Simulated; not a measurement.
Values are calculated unless marked as measured or tabulated.
Species: Ac72+. Configuration: [Ne] 3s2 3p5.

Level of theory: non-relativistic Kohn-Sham, LDA (Slater exchange, Perdew-Wang correlation), spin-unpolarised, spherical densities, point nucleus; relativity is left out, which matters for an element this heavy (a radial shooting solver on a logarithmic mesh with Libxc functionals).

Energy parts (hartree):
total: -17486.0083
kinetic: 17484.1828
electron-nucleus: -36357.4972
Hartree: 1566.9540
exchange-correlation: -179.6479

Orbitals (lengths in bohr, moments of r in powers of bohr):
| orbital | occ. | eigenvalue (hartree) | <r> |
|---|---|---|---|
| 1s | 2 | -3666.572 | 0.01700 |
| 2s | 2 | -807.6580 | 0.07050 |
| 2p | 6 | -790.3090 | 0.05944 |
| 3s | 2 | -331.7155 | 0.1655 |
| 3p | 5 | -324.9166 | 0.1557 |
| 3d | 0 | -314.3280 | 0.1333 |
| 4s | 0 | -179.1499 | 0.3031 |

The highest occupied level is 3p at -8841.4 eV. Virial ratio -V/T = 2.00010.

Cost: the run behind this took 0.08 s on one thread (processor not recorded).
